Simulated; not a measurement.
A set of 12 reactions (ligand exchange), with CCSD(T)/CBS values in kJ/mol:

```csv
reaction,ΔE
`OC(F)(Cl)O[SiH3]` + `[NH2][Sn][OH]` → `[NH2][Sn][O][SiH3]` + `OC(O)(F)Cl`,-27.7
`C[O][Al]([CH3])[NH2]` + NH₃ → `C[O][Al]([NH2])[NH2]` + CH₄,-85.0
`[BH2][Al]([NH2])[SiH3]` + `O[SiH3]` → `[BH2][Al]([SiH3])[O][SiH3]` + NH₃,-66.6
`CN(C)B(N)N` + H₂S → `NB(N)S` + `CNC`,18.0
`[SiH3][N]([SiH3])[Zn][Cl]` + CH₃OH → `C[O][Zn][Cl]` + `[SiH3]N[SiH3]`,14.4
`[CH3][GeH2][SiH2]N` + `C=N` → `C=[N][GeH2][CH3]` + `N[SiH3]`,5.4
`B[Se][GeH2][NH2]` + NH₃ → `[NH2][GeH2][NH2]` + `B[SeH]`,52.2
`[SiH3]C[SiH2][GaH2]` + PH₃ → `P[SiH2][GaH2]` + `C[SiH3]`,-14.6
`CC[S][GaH2]` + `CBN` → `CB[NH][GaH2]` + `CCS`,59.9
`C[Si]1(C)CO1` + HBr → `C[Si]1(Br)CO1` + CH₄,-103.8
`C=[C]([GaH2])[SnH3]` + HCl → `[Cl][SnH3]` + `C=[CH][GaH2]`,-100.0
`FCO[SiH2]Cl` + `C[SiH](S)Cl` → `C[SiH](Cl)S[SiH2]Cl` + `OCF`,26.6
```

Computed with an electronic-structure code on PBE0-D4/def2-TZVP structures; ΔE is electronic, products minus reactants. CCSD(T)/CBS is the MP2 limit (def2-TZVPP, def2-QZVPP) plus CCSD(T) − MP2 in def2-TZVPP, frozen cores. This one scheme is used for every species. DFT in def2-TZVPP. B3LYP here is the variant with VWN-RPA as its local correlation; programs differ in this. def2 core potentials past Kr. For Br, Ga, Ge, Se, Sn outer-core shells are correlated without core-valence functions, which leaves a few kJ/mol of doubt a bond. Scalar relativity is left out up to krypton. Each species was taken in one conformer, which may not be the lowest.

Give the mean, mean absolute and largest difference (level minus CCSD(T)/CBS, kJ/mol) for: PBE0-D4, B3LYP-D4, ωB97X-V, ωB97M-V, B2PLYP, PBE, r2SCAN, B3LYP, HF/def2-TZVPP, MP2/def2-TZVPP, CCSD/def2-TZVPP, CCSD(T)/def2-TZVPP, HF/def2-QZVPP, HF/CBS(def2). (An estimate is asked.)

The program gave:
```
             level  mean  mean absolute  largest
           PBE0-D4   0.9            5.1    -10.6
          B3LYP-D4  -1.0            2.8     -7.9
           ωB97X-V  -1.4            3.0     -9.6
           ωB97M-V   0.2            2.3     -7.9
            B2PLYP  -2.5            3.9     -9.0
               PBE   0.5            7.7     10.7
            r2SCAN  -0.8            3.7    -11.1
             B3LYP  -3.3            6.3    -17.4
     HF/def2-TZVPP  -9.4           13.4    -33.0
    MP2/def2-TZVPP  -0.1            3.0     -9.7
   CCSD/def2-TZVPP  -0.4            3.1      8.3
CCSD(T)/def2-TZVPP   0.9            2.7      5.9
     HF/def2-QZVPP  -9.9           14.1    -34.1
      HF/CBS(def2)  -9.9           14.2    -34.3
```

The largest T1 diagnostic in the set is 0.017, for `[NH2][Sn][OH]` (customary mark 0.02).

CCSD(T)/CBS is a level of theory with its own doubt, and the functionals carry their triple-zeta basis error, so these figures describe this set and don't rank the functionals.

Wall-clock times of runs on species here (2 to 16 atoms): PBE0-D4/def2-TZVPP single point (45 runs), 0.2 to 7.5 s each on 2 to 4 threads, plus one NVIDIA H100 GPU for one of the runs; B97M-V/def2-TZVPP single point (42 runs), 0.55 to 19 s each on 2 to 4 threads; MP2/def2-QZVPP single point (31 runs), 4.1 to 49 s each on 2 to 4 threads, plus one NVIDIA H100 GPU for 2 of the runs; PBE0-D4/def2-TZVP vibrational analysis (42 runs), 1.5 s to 5.5 min each on 2 to 4 threads, plus one NVIDIA H100 GPU for one of the runs. They ran on various AMD EPYC, Arm Neoverse and Intel Xeon processors (where recorded). Some hosts and some GPUs were shared, so the times are rough. The program was a development build.
